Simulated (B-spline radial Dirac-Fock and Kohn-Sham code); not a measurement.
# Photoelectron lines of Lr³⁺ at 312 eV

System: lawrencium as Lr³⁺ in the configuration [Rn] 5f14.

Input of the calculation (task.json; shells as n, l, electrons):

```json
{"items": [{
  "Z": 103,
  "q": 3,
  "cfg": [[1, 0, 2], [2, 0, 2], [2, 1, 6], [3, 0, 2], [3, 1, 6], [3, 2, 10], [4, 0, 2], [4, 1, 6], [4, 2, 10], [4, 3, 14], [5, 0, 2], [5, 1, 6], [5, 2, 10], [5, 3, 14], [6, 0, 2], [6, 1, 6]],
  "A": 266,
  "rrms": 5.9465,
  "do": ["binding", "quiet", "photo", "scan"],
  "hv": [312.0, 800, 1000, 1110.0, 2000, 4000, 4060.0, 6120.0, 9251.7, 14600.0, 17000.0, 22162.9, 30000, 56200.0, 82100.0, 150000]
}]}
```

Launch: `python xray_run.py task.json out`

Model: the independent-particle Dirac-Slater model, thresholds from Dirac-Fock. Program: an atomic code on a B-spline grid. The asymmetry parameter β is from the dipole term alone. Kinetic energies are from the vacuum level.

The last column is dσ/dΩ = σ/(4π) · [1 + β P₂(cos θ)] at θ = 0° from the polarisation vector of linearly polarised light.

```csv
subshell,electrons,binding (eV),kinetic (eV),σ (kb),β,dσ/dΩ (kb/sr)
5d3/2,4,211.7,100.3,148,0.99,23.4
5d5/2,6,194.4,117.6,186,0.08,16.0
5f5/2,6,44.19,267.8,61.0,-1.00,≈ 0
5f7/2,8,41.62,270.4,97.7,-0.96,0.326
6s,2,106.7,205.3,23.0,-0.18,1.51
6p1/2,2,76.61,235.4,28.9,0.67,3.83
6p3/2,4,56.70,255.3,52.7,-0.25,3.16
```

Branching ratios of the spin-orbit partners (statistical value in brackets): 5d 1.26 (1.50), 5f 1.60 (1.33), 6p 1.82 (2.00).
